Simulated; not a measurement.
Input (HF/cc-pV(Q+d)Z):
A basis named .json is the Basis Set Exchange file of that set.

Input:
```yaml
crystal:
  periodic: [false, false, false]
  atoms:
    - {symbol: C, position_ang: [-2.23602167, -0.12907857, -0.00847515]}
    - {symbol: C, position_ang: [-0.74449004, -0.17442297, 0.11709029]}
    - {symbol: C, position_ang: [0.00078433, -1.00543156, 0.91725390]}
    - {symbol: C, position_ang: [1.43907013, -0.87964936, 0.88370247]}
    - {symbol: C, position_ang: [1.73431041, 0.10556828, 0.00159997]}
    - {symbol: S, position_ang: [0.28646737, 0.88055291, -0.78711687]}
    - {symbol: H, position_ang: [-2.65362397, 0.84516866, 0.27125001]}
    - {symbol: H, position_ang: [-2.67888962, -0.88061286, 0.65211477]}
    - {symbol: H, position_ang: [-2.58029468, -0.33982218, -1.02771935]}
    - {symbol: H, position_ang: [-0.51900633, -1.72877902, 1.54778782]}
    - {symbol: H, position_ang: [2.68641778, 0.51328387, -0.31659222]}
basis:
  gaussian:
    orbitals: cc-pV_Q+d_Z.json
hamiltonian:
  xc: hf
total_charge: -1
```

Output:

```
Functional definition: HF
integrals: 0.73 GiB planned
1910 factors; their error is unknown
mean field: 4.59 GiB planned
mean field evaluation 1: about -16044.3893 eV, gradient 3.7e1 eV
mean field evaluation 2: about -16047.0499 eV, gradient 2.6e1 eV
mean field evaluation 4: about -16049.0166 eV, gradient 1.7e0 eV
mean field evaluation 8: about -16049.0381 eV, gradient 1.1e-1 eV
mean field evaluation 16: about -16049.0789 eV, gradient 1.3e-5 eV
mean field -16049.07891901 eV, -589.7927718172 hartree, gradient 1.3e-5 eV, S^2 0.000000; 0 other end points of the search recorded, 0 dependent functions left out
reference -16049.07891901 eV, -589.7927718172 hartree; 26, 26 occupied and 463, 463 virtual orbitals, 1910 factors
Total energy: -16049.07891901 eV, -589.7927718172 hartree
```

It need not be the lowest isomer of its formula. Whether it binds its extra electron was not tested at this geometry.
